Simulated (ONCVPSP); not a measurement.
# Building the ONCV potential for Cm (Z = 96) (LDA (Perdew-Wang 92), scalar-relativistic).

- Element: curium (Cm)
- Generator: ONCVPSP 4.0.1
- Type: optimised norm-conserving Vanderbilt (ONCV)
- Functional: LDA (Perdew-Wang 92)
- Relativity: scalar-relativistic
- Frozen core: [Xe] 4f14 5d10
- Valence charge: 18
- Reference configuration: 5f7 6s2 6p6 6d1 (charge +2)
- Partial waves: 6s: rc 1.45 bohr, ncon 4, nbas 8, qcut 4.4 1/bohr, 2 projectors, debl 3.5 Ha; 6p: rc 2.70 bohr, ncon 4, nbas 7, qcut 5.8 1/bohr, 2 projectors, debl 1.8 Ha; 6d: rc 3.05 bohr, ncon 4, nbas 9, qcut 5.6 1/bohr, 2 projectors, debl 2.1 Ha; 5f: rc 1.30 bohr, ncon 3, nbas 7, qcut 11.8 1/bohr, 2 projectors, debl 3.1 Ha
- Local potential: polynomial inside 0.95 bohr (lpopt 1, dvloc0 6 Ha)
- Core correction: Teter function, fcfact 2.75, rcfact 1.3

In the p channel the program set the typed energies aside and used -1.472, 0.050 Ha.

Poles of the logarithmic derivatives, all-electron (AE) and pseudo (PS). s: poles at 0.5 (AE) and 0.5 (PS) Ha. p: poles at -1.3, 2.2 (AE) and -1.3, 2.2 (PS) Ha. d: poles at -0.2, 2.5 (AE) and -0.2, 2.4, 2.8 (PS) Ha. f: poles at 1.1 (AE) and 1.1 (PS) Ha. Test radii: s 1.47, p 2.74, d 3.10, f 1.32 bohr.

- Cutoffs needed: 76 Ha and 88 Ha (the cutoffs (Ha) at which the residual kinetic energy of the hardest occupied pseudo-wave falls to 1 and 0.1 mHa per electron)
- Ghost test: ghosts flagged at negative energy: s at -125.2 eV, p at -27.1 eV; GHOST(+) flagged for d at 71.7 eV; a true bound ghost makes a file unfit for plane-wave use
- Largest excitation error: +94 meV (all-electron minus pseudo) for 5f6 6s2 6p6 6d2 7s1, out of 4 test configurations
- rms error of d²Exc/dni dnj: 5.78 mHa without and 3.06 mHa with the model core

Timing: the ONCVPSP run behind this took 6.8 s (wall time) on one thread (processor not recorded).
